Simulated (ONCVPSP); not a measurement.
Before and after: ONCV potential for Th (Z = 90)

* Element: Th
* Generator: ONCVPSP 4.0.1
* Type: optimised norm-conserving Vanderbilt (ONCV)
* Functional: Wu-Cohen
* Relativity: scalar-relativistic
* Frozen core: [Xe] 4f14 5d10
* Valence charge: 12
* Reference configuration: 6s2 6p6 6d2 7s1.5 7p0.5
* Partial waves: 6s+7s: rc 2.25 bohr, ncon 4, nbas 8, qcut 4.5 1/bohr, 2 projectors; 6p+7p: rc 3.30 bohr, ncon 4, nbas 7, qcut 4.4 1/bohr, 2 projectors; 6d: rc 4.00 bohr, ncon 3, nbas 8, qcut 4.5 1/bohr, 2 projectors, debl 1.3 Ha; f scattering state at 0.22 Ha: rc 3.45 bohr, ncon 5, nbas 9, qcut 3.7 1/bohr, 2 projectors, debl 2.7 Ha
* Local potential: polynomial inside 1.75 bohr (lpopt 1, dvloc0 -1 Ha)
* Core correction: Teter function, fcfact 1.75, rcfact 1.15

In the f channel the program set the typed energies aside and used -0.164, 2.536 Ha.

Change: s: rc 1.84.

Cutoffs: the cutoffs (Ha) at which the residual kinetic energy of the hardest occupied pseudo-wave falls to 1 and 0.1 mHa per electron; they do not see the model core or the augmentation charge, which bear on the density cutoff. Errors are all-electron minus pseudo energies relative to the spin-unpolarised reference configuration.

Question: Predict the effect on cutoff, ghosts and configuration errors.

Answer: The potential gets harder (8.7 Ha and 13 Ha → 18 Ha and 49 Ha); of the 4 tests that both files solve, the error grows in 0 and shrinks in 2 by more than 15 % and 0.3 meV (median size 2.2 → 1.6 meV); neither file shows a bound ghost. A smaller radius makes the pseudo-wave follow the all-electron one further in, where it bends more sharply, so more plane waves are needed.

```tsv
quantity	base	changed
cutoff, loose	8.7 Ha	18 Ha
cutoff, tight	13 Ha	49 Ha
loose cutoff by channel	s 8.7 Ha, p 4.7 Ha, d 4.6 Ha	s 18 Ha, p 4.7 Ha, d 4.6 Ha
bound ghosts	none	none
GHOST(+) flags under 300 eV	s at 57.9 eV	s at 72.2 eV
error for 6s2 6p6 6d2 7s2 7p0, meV [ΔE -1.65 eV]	0.0	0.0
error for 6s2 6p6 6d2 7s1 7p0, meV [ΔE 5.29 eV]	-2.7	-2.6
error for 6s2 6p6 6d2 7s0 7p0, meV [ΔE 17.47 eV]	-12	-9.7
error for 6s2 6p6 6d1 7s2 7p1, meV [ΔE 0.67 eV]	-1.7	-0.6
p: phases at 3.35 bohr within 0.05 rad from the reference energy up to (Ha; the scan ends near 5)	1.9	1.9
d: phases at 4.06 bohr within 0.05 rad from the reference energy up to (Ha; the scan ends near 5)	2.2	2.2
f: phases at 3.49 bohr within 0.05 rad from the reference energy up to (Ha; the scan ends near 5)	0.0	0.0
rms error of d²Exc/dni dnj with the model core, mHa	2.14	2.37
```

Base: The cutoffs count occupied waves only; projector 2 of the f channel, the hardest unoccupied one, needs 36 Ha at the loose tolerance.

Cost: two timed runs behind this took 8.5 s of wall time each, on one thread (processor not recorded).
